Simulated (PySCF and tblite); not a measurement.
Results of a calculation; reference values are marked as such.
System: C7H6O2, numbered as in [O:1]=[CH:2][C:3](=[O:4])[C:5]1=[CH:6][CH:7]=[CH:8][CH2:9]1.

Motion: rotation about the C3–C5 bond (torsion C2–C3–C5–C6 from 180° to 357°, rising). GFN2-xTB gives an electronic barrier of 7.5 kcal/mol and a reaction energy of 0.0 kcal/mol.

Task: What does PBE0/pcSseg-1 + D3(BJ) give on GFN2-xTB geometries?

Result: A barrier of 14.5 kcal/mol, 7.1 above the tight-binding barrier (from unrounded values), a reaction energy of -1.0 kcal/mol and, with GFN2-xTB thermal terms, ΔG‡(298 K) = 14.3 kcal/mol and k = 428 s⁻¹ (2 equivalent paths).

Programs: tblite and PySCF.

Cost: the calculation behind this (15 atoms in its input) took 2.2 min (wall time) on one thread of Arm Neoverse N1, with a peak memory of 0.83 GiB. The host was shared, so the time is rough.
